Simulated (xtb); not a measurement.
H3Al (SMILES [AlH3]), singlet, at a GFN2-xTB geometry (such geometries of metal compounds can be far from the true shape); xtb 6.7.1 with GFN2-xTB with ALPB(water).

Starting point, a job that works:

The xtb input:
```
$ xtb mol.xyz --gfn 2 --chrg 0 --uhf 0 --alpb water --json

# file mol.xyz
4

Al    -0.00000000    -0.00000000    -0.00000000
H      0.64279377    -0.45514932     1.33855567
H     -0.27575805     1.50677855    -0.25622634
H     -0.36703572    -1.05162922    -1.08232933
```

It converges to -2.58998 Eh.

Edit:
```diff
 # file mol.xyz
-4
+5
+H    -0.36703572   -1.05162922   -1.08232933
```

What does the program do after this edit?

The line of atom 4 was pasted twice. The program stops before any SCF cycle: `-1- Found *very* short distance of  0.000E+00 for H4-H5`.

Edit:
```diff
 # file mol.xyz
-4
+5
```

Predict the outcome of the edited job.

The first line of the XYZ file counts one atom too many. The program stops before any SCF cycle: `-1- Error: Atom number missmatch in xyz file`.

Edit:
```diff
-H     -0.36703572    -1.05162922    -1.08232933
+H    -0,36703572   -1.05162922   -1.08232933
```

Predict the outcome of the edited job.

A coordinate of atom 4 has a decimal comma. The run ends without an error, but with the wrong result: -2.58771 Eh against -2.58998 Eh for the correct input (1.43 kcal/mol). Signs: gap 4.76 eV in place of 5.38 eV; gradient norm 0.017 Eh/bohr in place of 0.001 Eh/bohr.

Edit:
```diff
-$ xtb mol.xyz --gfn 2 --chrg 0 --uhf 0 --alpb water --json
+$ xtb mol.xyz --gfn 2 --alpb water --json
+# file .CHRG
+1
+
```

Predict the outcome of the edited job.

A .CHRG file left from another job sets the charge, as no --chrg was typed. The run ends without an error, but with the wrong result: -2.12453 Eh against -2.58998 Eh for the correct input (292.1 kcal/mol). Signs: gap 4.98 eV in place of 5.38 eV; gradient norm 0.016 Eh/bohr in place of 0.001 Eh/bohr.
